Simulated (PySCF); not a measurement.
C$_{2}$H$_{3}$O$_{2}$ (SMILES CO[C-]=O), charge -1, singlet, at a GFN2-xTB geometry.

Here is a job for PySCF.
```python
from pyscf import gto, scf, mcscf, mrpt
import numpy

mol = gto.M(
    atom='''
C    -1.154129   -0.133685   -0.004759
O    -0.726708   -1.119467    0.601489
O     0.009632    0.801733   -0.467424
C     1.286913    0.412188   -0.148326
H     1.794436    1.158845    0.491028
H     1.240270   -0.545558    0.407536
H     1.905198    0.257566   -1.052575
''',
    basis='6-31g*',
    charge=-1,
    spin=0,
    verbose=4,
)

mf = scf.RHF(mol)
mf.kernel()
mc = mcscf.CASCI(mf, 4, 2)
mc.fix_spin_(ss=0.0)
mc.kernel()
occ = numpy.linalg.eigvalsh(mc.fcisolver.make_rdm1(mc.ci, mc.ncas, mc.nelecas))[::-1]
ss = mc.fcisolver.spin_square(mc.ci, mc.ncas, mc.nelecas)[0]
print('natural occupations', occ.round(4), ' <S^2>', round(ss, 4))
e2 = mrpt.NEVPT(mc).kernel()
print('E(NEVPT2) = %.10f' % (mc.e_tot + e2))
```

Give the SCF-reference HOMO energy at the level CASCI(2,4)+NEVPT2/6-31G* in PySCF.

-2.66 eV

What is the computed NEVPT2 correction (CASCI(2,4)+NEVPT2/6-31G*)?

-0.6149 Eh

Predict the number of basis functions from CASCI(2,4)+NEVPT2/6-31G*.

62
